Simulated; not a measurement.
Sg, configuration [Rn] 5f13.5 6d5 7s1.5 (fractional occupations, a model configuration). All-electron calculation, Dirac Kohn-Sham, PBE, spin-unpolarised, spherical densities, finite nucleus; open shells are shared between the two j in proportion to 2j + 1; Fermi nuclear charge, rms radius 5.97 fm (estimated from 0.836 A^(1/3) + 0.57 fm). Program: a radial shooting solver on a logarithmic mesh with Libxc functionals.

Unscreened Slater integrals over Kohn-Sham orbitals (eV). Large and small components are both included.

integral           value
F0(6d5/2,6d5/2)   10.248
F2(6d5/2,6d5/2)   5.1767
F4(6d5/2,6d5/2)   3.3645
F0(6d5/2,6d3/2)   10.740
F2(6d5/2,6d3/2)   5.4337
G2(6d5/2,6d3/2)   5.4063
G4(6d5/2,6d3/2)   3.5275
F0(6d5/2,7s1/2)   8.9520
G2(6d5/2,7s1/2)   3.6390
F0(6d5/2,5f7/2)   13.355
F2(6d5/2,5f7/2)   3.5145
F4(6d5/2,5f7/2)   1.6872
G1(6d5/2,5f7/2)   1.3545
G3(6d5/2,5f7/2)   1.1210
G5(6d5/2,5f7/2)  0.87542
F0(6d3/2,6d3/2)   11.306
F2(6d3/2,6d3/2)   5.7848
F0(6d3/2,7s1/2)   9.2444
G2(6d3/2,7s1/2)   3.3552
F0(6d3/2,5f7/2)   14.502
F2(6d3/2,5f7/2)   4.1833
G3(6d3/2,5f7/2)   1.4580
G5(6d3/2,5f7/2)   1.1295
F0(7s1/2,7s1/2)   8.2239
F0(7s1/2,5f7/2)   10.567
G3(7s1/2,5f7/2)  0.43540
F0(5f7/2,5f7/2)   28.388
F2(5f7/2,5f7/2)   14.286
F4(5f7/2,5f7/2)   9.4338
F6(5f7/2,5f7/2)   6.9721

Timing: the run behind this needed 0.24 s of wall time on one thread (processor not recorded).
